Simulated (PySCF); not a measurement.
## Partners of NaCl

Gas-phase complexes of NaCl, each in one structure from a short search with a few starts, optimised by PBE0-D3(BJ)/def2-SVPD; other ways of binding may lie lower. Energies in kcal/mol, wB97M-D3(BJ)/def2-TZVPD, counterpoise-corrected (PySCF): interaction is complex less parts frozen as they stand in it, binding adds what it costs to deform them. Contacts are written partner···NaCl; electrostatic, Pauli and orbital are terms of the uncorrected same energy, whose rest is dispersion or correlation.

Frequency runs check all these structures; these show no clear imaginary mode. 1 further partner within 0.25 kcal/mol of a listed one is not ranked.

**Question.** Order these partners of NaCl by binding energy, strongest first: formamide, cyanate, MgClCH3, MgCl2, oxirane, BeCl2.

**Answer.** cyanate (-51.6), MgCl2 (-49.4), MgClCH3 (-44.9), BeCl2 (-41.7), formamide (-27.7), oxirane (-17.4).
```
  partner  contact  distance (Å)  binding  interaction  electrostatic  Pauli  orbital
  cyanate   N···Na          2.19    -51.6        -53.1          -63.8   18.9     -8.5
    MgCl2  Mg···Cl          2.35    -49.4        -63.9          -80.7   49.7    -31.6
  MgClCH3  Mg···Cl          2.38    -44.9        -58.1          -78.8   50.7    -28.7
    BeCl2  Be···Cl          2.00    -41.7        -66.8          -79.3   69.9    -56.0
formamide   O···Na          2.21    -27.7        -29.9          -43.4   30.1    -15.2
  oxirane   O···Na          2.26    -17.4        -17.8          -24.9   15.7     -6.9
```

Time and hardware: 13 timed runs behind this (inputs of 5 to 9 atoms) took 35 s to 7.9 min of wall time each (median 72 s), on one thread of various Arm Neoverse and Intel Xeon processors. The hosts were shared, so the times are rough.
